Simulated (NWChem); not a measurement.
System: CH₇GaO; SMILES of its parts O.[CH3][GaH2]

```xyz
10

Ga     0.4431     0.1564     0.0000
H      1.2083    -0.1660    -1.3543
H      1.2092    -0.1659     1.3539
C     -1.0345     1.4659     0.0000
H     -1.6658     1.3697     0.8968
H     -1.6730     1.3606    -0.8905
H     -0.6256     2.4900    -0.0071
O     -0.6542    -1.7508    -0.0001
H     -0.3752    -2.2626     0.7698
H     -0.3727    -2.2633    -0.7686
```
Atoms are numbered in this order, from 1.

Computed with NWChem. Pople sets run with spherical d functions. Coordinates come from a PBE0/def2-SVP optimisation. Ions are spin-unrestricted doublets at the neutral geometry; other ion states weren't tried. Functional: LC-ωPBE (HJS hole) with 6-31G*; rows give the range parameter ω in 1/bohr.

```csv
range parameter (1/bohr),"vertical ionisation energy, ΔSCF (eV)",−ε(HOMO) (eV),ΔSCF minus −ε(HOMO) (eV)
0.10,9.64,7.38,2.26
0.15,9.72,8.00,1.72
0.20,9.83,8.54,1.29
0.40,10.25,9.96,0.29
0.80,10.53,10.92,-0.39
```
